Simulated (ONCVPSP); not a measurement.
# Plane-wave convergence, ONCV potential for Es

* Element: Es
* Generator: ONCVPSP 4.0.1
* Type: optimised norm-conserving Vanderbilt (ONCV)
* Functional: LDA (Perdew-Wang 92)
* Relativity: scalar-relativistic
* Frozen core: [Xe] 4f14 5d10
* Valence charge: 21
* Reference configuration: 5f10 6s2 6p6 6d1 7s2
* Partial waves: 6s+7s: rc 2.10 bohr, ncon 4, nbas 9, qcut 7.1 1/bohr, 2 projectors; 6p: rc 2.35 bohr, ncon 3, nbas 7, qcut 6.4 1/bohr, 2 projectors, debl 2.7 Ha; 6d: rc 4.00 bohr, ncon 5, nbas 9, qcut 3.1 1/bohr, 2 projectors, debl 2.6 Ha; 5f: rc 1.60 bohr, ncon 3, nbas 8, qcut 11.4 1/bohr, 2 projectors, debl 3.4 Ha
* Local potential: polynomial inside 1.40 bohr (lpopt 5, dvloc0 6 Ha)
* Core correction: none

For each optimised wave give the share of its norm inside rc, the residual kinetic energy above qcut (Ha) and the cutoffs (Ha) for errors of 10, 1, 0.1 and 0.01 mHa per electron.

```
         wave  norm inside rc  residual KE  10 mHa  1 mHa  0.1 mHa  0.01 mHa
           6s           0.966      3.6e-08    11.9   15.5     18.4      20.8
           7s           0.077      5.4e-08     9.5   14.1     17.7      20.5
           6p           0.907      1.1e-07     4.9   10.7     14.2      16.5
p projector 2           0.193      7.5e-07     5.8   13.3     16.4      18.7
           6d           0.765      2.7e-04     3.3    4.2      7.6      17.3
d projector 2           0.242      2.7e-02     5.7   19.0     23.1      26.1
           5f           0.855      3.3e-07    41.9   49.0     54.6      58.9
f projector 2           0.124      1.4e-06    42.0   50.2     56.2      61.1
```

The occupied waves need 49 Ha and 55 Ha for 1 and 0.1 mHa.

Time and hardware: the ONCVPSP run behind this took 5.9 s of wall time on one thread (processor not recorded).
